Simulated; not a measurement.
Calculated with an electronic-structure code (gas phase, PBE0-D4/def2-TZVP geometries, no zero-point term in ΔE). CCSD(T)/CBS is the MP2 limit (def2-TZVPP, def2-QZVPP) plus CCSD(T) − MP2 in def2-TZVPP, frozen cores. Functionals use def2-TZVPP. B3LYP here is the variant with VWN-RPA as its local correlation; programs differ in this. Elements past krypton have def2 core potentials. For I, In outer-core shells are correlated without core-valence functions, which leaves a few kJ/mol of doubt a bond. Each species was taken in one conformer, which may not be the lowest.

Reaction (redistribution): `C#C[SiH](OC)OC` + `[InH2][I]` → `CO[SiH](I)OC` + `C#[C][InH2]`

```json
{"level": "PBE-D4", "ΔE (kJ/mol)": "68.4", "difference from CCSD(T)/CBS": "-2.6"}
{"level": "ωB97M-V", "ΔE (kJ/mol)": "68.6", "difference from CCSD(T)/CBS": "-2.4"}
{"level": "B2PLYP", "ΔE (kJ/mol)": "74.2", "difference from CCSD(T)/CBS": "3.2"}
{"level": "PBE", "ΔE (kJ/mol)": "70.8", "difference from CCSD(T)/CBS": "-0.2"}
{"level": "B3LYP", "ΔE (kJ/mol)": "79.3", "difference from CCSD(T)/CBS": "8.3"}
{"level": "SCS-MP2/def2-TZVPP", "ΔE (kJ/mol)": "66.7", "difference from CCSD(T)/CBS": "-4.3"}
{"level": "HF/def2-QZVPP", "ΔE (kJ/mol)": "87.5", "difference from CCSD(T)/CBS": "16.5"}
{"level": "SCS-MP2/def2-QZVPP", "ΔE (kJ/mol)": "69.5", "difference from CCSD(T)/CBS": "-1.5"}
{"level": "HF/CBS(def2)", "ΔE (kJ/mol)": "87.5", "difference from CCSD(T)/CBS": "16.5"}
{"level": "CCSD/CBS(def2)", "ΔE (kJ/mol)": "74.0", "difference from CCSD(T)/CBS": "3.0"}
{"level": "CCSD(T)/CBS", "ΔE (kJ/mol)": "71.0", "difference from CCSD(T)/CBS": "0"}
```

Largest T1 diagnostic among the species: 0.015.

In def2-TZVPP, CCSD(T) changes the Hartree–Fock value by −21.9 kJ/mol (the triples alone add −3.0 kJ/mol) and MP2 changes it by −23.8 kJ/mol. The D4 term adds −4.6 kJ/mol with B3LYP and −2.1 kJ/mol with PBE0; it sums over pairs of atoms, weighted by their polarisabilities, and B3LYP, whose exchange is more repulsive, gets the larger term.

CCSD(T)/CBS has its own doubt, a few kJ/mol and more with outer-core shells, so smaller differences from it don't rank the levels.

Wall times of runs on species here (4 to 15 atoms): PBE-D4/def2-TZVPP single point (4 runs), 1.3 to 4.9 s each on 2 threads, plus one NVIDIA H100 GPU for 2 of the runs; B97M-V/def2-TZVPP single point (2 runs), 3.7 to 4.3 s each on 2 threads; CCSD(T)/def2-TZVPP single point (4 runs), 9 to 18 s each on 2 threads, plus one NVIDIA H100 GPU for 2 of the runs; PBE0-D4/def2-TZVP vibrational analysis (2 runs), 18 to 46 s each on 2 threads. The processor was AMD EPYC 7R13 (where recorded). Some hosts and some GPUs were shared, so the times are rough. The program was a development build.
